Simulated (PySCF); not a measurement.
Precursor series Hf N(CH3)2-H. All species are isolated molecules in the gas phase. One relaxed conformer stands for each flexible species; it need not be the lowest.

Level of theory: TPSSh-D3(BJ)/def2-TZVP // r2SCAN-D4/def2-SVP (PySCF). 

```json
[
 {"species": "0 of 4 N(CH3)2 replaced by H", "mean distance from the central atom to its bonded neighbours (Å)": "2.544", "charge on the central atom (Mulliken) (e)": "0.95", "HOMO (eV)": "-5.09", "coordination number": "___", "HOMO–LUMO gap (eV)": "___"},
 {"species": "2 of 4 N(CH3)2 replaced by H", "mean distance from the central atom to its bonded neighbours (Å)": "___", "charge on the central atom (Mulliken) (e)": "0.79", "HOMO (eV)": "-5.91", "coordination number": "7", "HOMO–LUMO gap (eV)": "4.89"},
 {"species": "3 of 4 N(CH3)2 replaced by H ([Hf(N(CH3)2)(H)3])", "mean distance from the central atom to its bonded neighbours (Å)": "2.279", "charge on the central atom (Mulliken) (e)": "0.79", "HOMO (eV)": "-6.38", "coordination number": "6", "HOMO–LUMO gap (eV)": "___"},
 {"species": "4 of 4 N(CH3)2 replaced by H", "mean distance from the central atom to its bonded neighbours (Å)": "1.847", "charge on the central atom (Mulliken) (e)": "0.84", "HOMO (eV)": "-7.89", "coordination number": "4", "HOMO–LUMO gap (eV)": "___"}
]
```

Problem. Complete the blanks.

Solution. 
- 0 of 4 N(CH3)2 replaced by H, coordination number: 8
- 0 of 4 N(CH3)2 replaced by H, HOMO–LUMO gap (eV): 5.07
- 2 of 4 N(CH3)2 replaced by H, mean distance from the central atom to its bonded neighbours (Å): 2.404
- 3 of 4 N(CH3)2 replaced by H ([Hf(N(CH3)2)(H)3]), HOMO–LUMO gap (eV): 4.60
- 4 of 4 N(CH3)2 replaced by H, HOMO–LUMO gap (eV): 5.42
